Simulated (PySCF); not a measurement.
**[TiO(CN)4]3-: what the settings change**

[TiO(CN)4]3- holds Ti(III), d1, at total charge -3. The structure is a PBE0-D3(BJ)/def2-SVP, IEF-PCM water geometry optimised for multiplicity 2; coordination square pyramidal, point group C4v, metal–donor distances 1.65–2.24 Å.

The d shell alone is too small an active space for [TiO(CN)4]3- (an active orbital has only 0.56 squared overlap with the free ion's shell): its levels, fitted parameters, g values and moments show what this model gives and aren't sound predictions.

```
10

Ti    0.0000    0.0000    0.0000
O     0.0000    0.0000    1.6530
C     2.1503    0.0000   -0.6186
N     3.2830    0.0000   -0.9226
C    -2.1503    0.0000   -0.6186
N    -3.2830    0.0000   -0.9226
C     0.0000    2.1503   -0.6186
N     0.0000    3.2830   -0.9226
C     0.0000   -2.1503   -0.6186
N     0.0000   -3.2830   -0.9226
```

Method (PySCF 2.14, density fitting): CASSCF(1,5) with orbitals averaged over all microstates of the shell, strongly contracted NEVPT2 on the averaged canonical orbitals; basis x2c-TZVPall on the metal, x2c-SVPall elsewhere; spin-free X2C; IEF-PCM water; spin-orbit coupling by state interaction with the mean-field operator over all roots.

Base run: NEVPT2 ground state 2B2, next 2A1 at 16134, then 2E at 18121 cm⁻¹, ζ 111 cm⁻¹, g 1.968 1.991 1.991, μeff(300 K) 1.74 μB.

Task: What happens with the basis x2c-TZVPall on all atoms?

Result: NEVPT2 ground state 2B2, next 2A1 at 15853, then 2E at 17781 cm⁻¹, ζ 111 cm⁻¹, g 1.967 1.991 1.991, μeff(300 K) 1.74 μB. It took 74 s against 20 s on a shared host of the same kind.

NEVPT2 lifts 2E from 14605 to 18121 cm⁻¹; on the d shell alone such lifts tend to overshoot. NEVPT2 on the d shell alone tends to put d–d bands too high for such charged or covalently bound ions.

Hardware used for the timed runs behind this: one thread of Arm Neoverse N1. The machines were shared with other jobs.
